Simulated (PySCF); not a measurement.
Isomers C5H7N3:

A. SMILES Cc1cnnnc1C
B. `InChI=1S/C5H7N3/c1-3-8-4-6-7-5(8)2/h3-4H,1H2,2H3`
C. SMILES C1=CN=NN1CC=C
D. SMILES C=Cc1nncn1C
E. SMILES c1(C=C)cnnn1C

Spectrum 1. ¹³C{¹H} NMR (computed): δ 142.1 (C), 135.1 (CH), 128.0 (CH), 122.9 (CH2), 34.6 (CH3).

Spectrum 2. ¹³C{¹H} NMR (computed): δ 151.9 (C), 141.1 (CH), 132.9 (CH), 104.6 (CH2), 12.5 (CH3).

Spectrum 3. ¹³C{¹H} NMR (computed): δ 162.2 (C), 153.3 (CH), 132.7 (C), 22.8 (CH3), 17.6 (CH3).

Spectrum 4. ¹³C{¹H} NMR (computed): δ 144.8 (CH), 139.0 (CH), 129.1 (CH), 125.3 (CH2), 56.0 (CH2).

Spectrum 5. ¹³C{¹H} NMR (computed): δ 156.4 (C), 146.4 (CH), 127.9 (CH2), 125.2 (CH), 30.5 (CH3).

How the numbers were obtained: structure optimised with GFN2-xTB, B3LYP/pcJ-1 coupling constants (spin–dipole term left out of most H,H and C,H couplings), PBE0/pcSseg-1 with gauge-including orbitals, in PySCF 2.14.0 with density-fitted response routines (fast rotation and ring inversion assumed for equivalent nuclei, no solvent model, one conformer, non-relativistic Hamiltonian).

δ = σ(ref) − σ, references computed at the same level: ¹³C vs TMS. Shifts are as computed. Against solution values, carbons near 30 ppm lie about +3 ppm off and those near 130 ppm about +5 ppm. Of 1211 compounds with measured shifts, 218 miss one by over three times the rms of a fit or turn the order of signals round; such compounds aren't used in these exercises.

Match each spectrum to its structure.

Answers

1–E, 2–B, 3–A, 4–C, 5–D.

- Spectrum 1 (E): 5 ¹³C signals; δC 128.0 is an alkene CH; δC 122.9 is a terminal =CH2 carbon.
- Spectrum 2 (B): 5 ¹³C signals; δC 132.9 is an alkene CH; δC 104.6 is a terminal =CH2 carbon.
- Spectrum 3 (A): 5 ¹³C signals; δC 153.3 is an aromatic CH next to a ring nitrogen; δC 22.8 is a methyl carbon on an aromatic ring.
- Spectrum 4 (C): 5 ¹³C signals; δC 144.8 is an alkene CH; δC 125.3 is a terminal =CH2 carbon.
- Spectrum 5 (D): 5 ¹³C signals; δC 127.9 is a terminal =CH2 carbon; δC 125.2 is an alkene CH.

Wall time of the runs with 15 atoms in the input: PBE0/pcSseg-1 NMR shielding (5 runs), 19 to 60 s each; B3LYP/pcJ-1 indirect spin-spin coupling (2 runs), 70 s to 3 min each. They ran on one thread of various Arm Neoverse and Intel Xeon processors (where recorded). The times give a sense of scale, and aren't a controlled comparison. Some hosts were shared with other jobs.
